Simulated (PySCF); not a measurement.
Job file and geometry (Å, from GFN2-xTB) of an NMR shielding run on `C[SiH2]P1C[C@@H]1C`, C4H11PSi, GIAO PBE0/pcSseg-1 NMR shielding, non-relativistic, gas phase (PySCF 2.14.0, density-fitted response routines); density fitting, a coarse starting grid and PySCF grid level 2 are the driver's defaults:

```
$ OMP_NUM_THREADS=1 python probes_run.py task.json out

{"job": {"kind": "nmr", "xc": "PBE0", "basis": "pcSseg-1"}, "charge": 0, "multiplicity": 1}
C      3.173928    -0.110817    -0.558386
Si     1.654471     0.074798     0.558457
P     -0.118143    -0.623529    -0.635503
C     -1.261321    -1.051991     0.755785
C     -1.453216     0.335642     0.236433
C     -2.714239     0.662844    -0.523055
H      3.311804    -1.143230    -0.865543
H      3.077073     0.489145    -1.458321
H      4.072697     0.206351    -0.040713
H      1.509702     1.477085     0.986455
H      1.824466    -0.722332     1.785552
H     -0.839493    -1.186292     1.742916
H     -2.031846    -1.773634     0.513183
H     -1.113011     1.140385     0.881332
H     -2.582555     1.567283    -1.113780
H     -2.977804    -0.152183    -1.194438
H     -3.539513     0.822504     0.171855
```

Q: What does the program print?

A: 
```
coarse grid: 14416 points
cycle   1  E = -789.3063299318  dE =  4.287e-01  |g| = 4.150e-01  |ddm| = 3.624e+00
cycle   2  E = -789.2895766657  dE =  1.675e-02  |g| = 4.829e-01  |ddm| = 7.649e-01
cycle   3  E = -789.3508539991  dE = -6.128e-02  |g| = 6.044e-02  |ddm| = 4.721e-01
cycle   4  E = -789.3516900669  dE = -8.361e-04  |g| = 3.122e-02  |ddm| = 1.178e-01
cycle   5  E = -789.3519545696  dE = -2.645e-04  |g| = 4.425e-03  |ddm| = 3.646e-02
cycle   6  E = -789.3519596335  dE = -5.064e-06  |g| = 1.522e-03  |ddm| = 7.283e-03
final grid: 127776 points
cycle   7  E = -789.3880183388  dE = -3.134e-05  |g| = 8.771e-03  |ddm| = 2.956e-02
cycle   8  E = -789.3879999482  dE =  1.839e-05  |g| = 1.197e-02  |ddm| = 1.855e-02
cycle   9  E = -789.3880379403  dE = -3.799e-05  |g| = 1.307e-03  |ddm| = 1.269e-02
cycle  10  E = -789.3880384322  dE = -4.919e-07  |g| = 2.268e-04  |ddm| = 1.831e-03
cycle  11  E = -789.3880384445  dE = -1.230e-08  |g| = 5.116e-05  |ddm| = 2.052e-04
cycle  12  E = -789.3880384452  dE = -6.930e-10  |g| = 1.478e-05  |ddm| = 8.708e-05
converged SCF energy = -789.3880384452

GIAO shielding tensors (ppm)
atom      isotropic    diamagn.    paramagn.     s11        s22        s33       span
  0 C      191.643     252.363     -60.721    186.333    189.727    198.869     12.536
  1 Si     377.545     881.742    -504.197    335.589    352.257    444.789    109.200
  2 P      647.322     969.598    -322.276    441.643    536.539    963.786    522.144
  3 C      165.968     257.742     -91.774    143.019    161.553    193.331     50.312
  4 C      162.510     257.408     -94.898    128.889    164.154    194.488     65.599
  5 C      162.971     244.090     -81.120    145.532    154.972    188.407     42.875
  6 H       31.406      30.172       1.234     26.683     29.549     37.986     11.303
  7 H       31.406      30.911       0.495     26.715     29.684     37.819     11.103
  8 H       31.490      27.874       3.616     26.375     27.893     40.203     13.828
  9 H       27.694      31.073      -3.379     23.226     27.324     32.531      9.305
 10 H       27.802      30.772      -2.970     23.445     27.090     32.871      9.426
 11 H       30.357      33.233      -2.875     24.072     27.770     39.230     15.158
 12 H       30.725      32.754      -2.029     25.263     26.580     40.330     15.067
 13 H       30.105      34.413      -4.308     22.598     29.642     38.075     15.477
 14 H       29.730      29.055       0.675     24.601     27.357     37.230     12.629
 15 H       31.360      29.686       1.674     26.505     29.297     38.278     11.773
 16 H       29.822      27.640       2.182     24.470     26.878     38.118     13.647
```

Size and cost of the density-fitted run: 171 basis functions, roughly 60 core-seconds.
